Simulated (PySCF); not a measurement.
Ga2(mu-Cl)2(H)4 (Cl2Ga2H4), SMILES [Cl][GaH2].[Cl][GaH2] (of the two monomers; the molecule is their bridged dimer), neutral, multiplicity 1.

Geometry optimised at B3LYP-D3(BJ)/def2-SVP. The isomer is the one that the SMILES or the coordinates give; other isomers of the formula were not compared.

Two levels are set side by side: TDDFT-PBE/def2-SVPD (PySCF) and TDDFT-CAM-B3LYP/def2-SVPD (PySCF). Vertical, same geometry. The lowest singlet is HOMO→LUMO 100 % with PBE and HOMO→LUMO 91 % with the other functional; states are paired by order. Differences are taken from unrounded values.

```csv
quantity,TDDFT-PBE
lowest singlet excitation (eV),5.36
lowest triplet excitation (TDA) (eV),5.20
```

### Question
These are the TDDFT-PBE values. What does TDDFT-CAM-B3LYP give? (The exact figures need the calculation; the answer reports its results.)

### Answer

```tsv
quantity	TDDFT-CAM-B3LYP	TDDFT-PBE minus TDDFT-CAM-B3LYP
lowest singlet excitation (eV)	6.41	-1.04
lowest triplet excitation (TDA) (eV)	6.09	-0.89
```

Functionals without exact exchange tend to place singlet excitations lower, as here. Differences between two approximate levels are no errors against the true value.

Rough cost on one machine, each run with all the roots and properties that it gave: TDDFT-CAM-B3LYP against TDDFT-PBE about 7 times.
